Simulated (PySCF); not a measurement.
Computed with PBE-D3(BJ)/def2-TZVP // PBE-D3(BJ)/def2-SVP run with PySCF. Isolated molecules, 0 K electronic values unless said otherwise. One relaxed conformer stands for a flexible species; it need not be the lowest. Excitations are Tamm–Dancoff values on a coarser integration grid. The basis has no diffuse functions, so Rydberg states are missing or too high.

Reference species (SMILES): `Bc1cc2c(nccc2B)cc1` (neutral, multiplicity 1).

```json
{
 "S1 excitation (TDA)": "2.53 eV",
 "S1 oscillator strength": "0.001",
 "S1–T1 gap (TDA)": "0.30 eV",
 "LUMO": "-3.92 eV"
}
```

Changed species: `Bc1ccc2ccc(B)nc2c1`.

Give the shifts of the S1 excitation (TDA), S1 oscillator strength, S1–T1 gap (TDA) and LUMO.

the S1 excitation (TDA) goes up by 0.09 eV, to 2.62 eV; the S1 oscillator strength stays essentially unchanged; the S1–T1 gap (TDA) rises by 0.12 eV, to 0.42 eV; the LUMO rises by 0.25 eV, to -3.67 eV.
